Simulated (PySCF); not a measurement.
Someone meant to run HF/pcseg-1 (PySCF) on BCl$_{2}$, charge +1, singlet, at a GFN2-xTB geometry (a state made from the parent by changing its charge).

PySCF was given this input:
```python
from pyscf import gto, scf

mol = gto.Mole()
mol.atom = '''
    Cl   -0.000000   -0.000000   -1.571527
    B     0.000000    0.000000    0.000000
    Cl    0.000000    0.000000    1.571527
'''
mol.basis = 'pcseg-1'
mol.charge = 1
mol.spin = 1
mol.verbose = 5
mol.build()

mf = scf.RHF(mol)
mf.kernel()
```

What the program printed (banner, timings and long lists left out):

```
Traceback (most recent call last):
  File "input.py", line 13, in <module>
  File "site-packages/pyscf/gto/mole.py", line 2604, in build
  File "site-packages/pyscf/gto/mole.py", line 2392, in nelec
RuntimeError: Electron number 38 and spin 1 are not consistent
Note mol.spin = 2S = Nalpha - Nbeta, not 2S+1
```

Task: What went wrong, and how is it mended?

Result: spin was given the multiplicity 2S+1, but PySCF reads 2S. The program stops before any SCF cycle: `RuntimeError: Electron number 38 and spin 1 are not consistent`. Mend: spin=0.
```diff
 mol.charge = 1
-mol.spin = 1
+mol.spin = 0
 mol.build()
```
The mended run converges to -943.35071 Eh.
